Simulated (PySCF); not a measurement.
This PySCF input asks for the NMR shieldings of SMILES C(C)C[S@+](C)[BH2-]C[SiH3], C5H17BSSi; the geometry comes from GFN2-xTB.

```python
import basis_set_exchange as bse
import numpy as np
from pyscf import gto, dft
from pyscf.prop import nmr

atoms = """
C    -3.459968    1.191641    0.514265
C    -2.670103   -0.040261    0.085285
C    -1.178095    0.183058    0.272500
S    -0.166233   -1.219216   -0.323765
C    -0.414574   -2.382095    1.050836
B     1.705282   -0.548602    0.133537
C     2.090577    0.538118   -0.987675
Si    3.827421    1.245621   -0.739527
H    -3.174340    2.055387   -0.081341
H    -4.525358    1.020977    0.383266
H    -3.274722    1.420931    1.561463
H    -2.869483   -0.259078   -0.965062
H    -2.995788   -0.899777    0.673886
H    -0.922800    0.355535    1.317679
H    -0.846004    1.039512   -0.313624
H    -0.074002   -1.923269    1.973841
H    -1.461390   -2.660598    1.112770
H     0.187947   -3.257682    0.833368
H     2.330669   -1.556806    0.082790
H     1.552951   -0.115796    1.232288
H     2.041530    0.097140   -1.987159
H     1.387189    1.376924   -0.995466
H     4.115682    2.228328   -1.796236
H     3.933984    1.937473    0.550546
H     4.848695    0.196682   -0.800636
"""
names = dict.fromkeys(["C", "S", "B", "Si", "H"], "pcSseg-1")
basis = {el: gto.basis.parse(bse.get_basis(n, elements=[el], fmt="nwchem")) for el, n in names.items()}
mol = gto.M(atom=atoms, basis=basis, charge=0, verbose=0)
mf = dft.RKS(mol, xc="PBE0")
mf.grids.level = 2
mf.grids.alignment = dft.numint.BLKSIZE   # the property module wants whole blocks of grid points
mf.conv_tol = 1e-9
mf.kernel()

calc = nmr.RKS(mf)   # GIAO
C = mf.mo_coeff
Co = C[:, mf.mo_occ > 0]
resp = mf.gen_response(singlet=True, hermi=2)
def vind(x):   # induced exchange potential for any number of trial vectors
    d = np.einsum("pi,xij,qj->xpq", C, 2 * x.reshape(-1, C.shape[1], Co.shape[1]), Co, optimize=True)
    return np.einsum("xpq,pi,qj->xij", resp(d - d.transpose(0, 2, 1)), C, Co, optimize=True).ravel()
mo1, _ = nmr.rhf.solve_mo1(calc, with_cphf=vind)
sigma = calc.kernel(mo1)
for i, s in enumerate(sigma):   # ppm
    print("%2d %-2s %9.2f" % (i, mol.atom_pure_symbol(i), np.trace(s) / 3))
```

**Question.** Give the expected output.

**Answer.** 
```
 0 C     171.06
 1 C     161.83
 2 C     137.23
 3 S     490.91
 4 C     159.64
 5 B     109.15
 6 C     191.68
 7 Si    421.98
 8 H      30.68
 9 H      30.31
10 H      30.80
11 H      30.27
12 H      30.14
13 H      29.90
14 H      28.98
15 H      29.85
16 H      29.48
17 H      29.48
18 H      29.00
19 H      29.46
20 H      31.87
21 H      31.99
22 H      27.66
23 H      27.94
24 H      27.92
```

These numbers come from an equivalent density-fitted implementation of the same equations, which agrees with the script to about 0.01 ppm for H and up to a few tenths of a ppm for heavy atoms, so last digits may differ.

Size and cost of the density-fitted run: 235 basis functions, 100 s wall time on 1 thread of an Arm Neoverse N1, shared host; peak memory 1.1 GiB.
